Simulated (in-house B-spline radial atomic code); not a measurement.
**Solving the quasi-particle equation for 7s down of Ds3+**

Configuration [Rn] 5f14 6d5 7s2, highest spin, start PBE0; correlation leaves out the 14 deepest shells. Computed with a B-spline radial code for spherical atoms: all electrons, scalar-relativistic (spin-free one-electron X2C), finite nucleus, each spin shell either full or empty, empty states to l = 9 with an (l + 1/2)⁻⁴ tail; G0W0 by contour deformation at full frequency.

The configuration is carried over from the isoelectronic series.

At the mean-field level ε = -35.987 eV the matrix elements are Σx = -15.856 eV, v_xc = -14.552 eV and Σc(ε) = -3.113 eV, and the slope of the correlation self-energy is dΣc/dω = -0.3101. The quasi-particle energy solves E = ε + Σx − v_xc + Σc(E).

Question: What does the linearised equation give?

Answer: Z = 1/(1 − dΣc/dω) = 1/1.3101 = 0.7633. The first-order shift is Σx − v_xc + Σc(ε) = -15.856 − (-14.552) + (-3.113) = -4.417 eV, so E ≈ ε + Z × shift = -35.987 + 0.7633 × (-4.417) = -39.358 eV.

Question: How does that compare with the full solution and with static screening?

Answer: Solving the equation at full frequency dependence gives E = -39.853 eV, where Σc = -2.563 eV and the weight is 0.926; the linearised value is off by 495 meV. Leaving Z out would give -40.404 eV. Static COHSEX puts -5.700 eV in place of Σc and gives -42.991 eV, 3.14 eV deeper.

Run time: the calculation behind this took 11 s of wall time on one thread of Arm Neoverse N1. The host was shared with other jobs, which can slow a run.
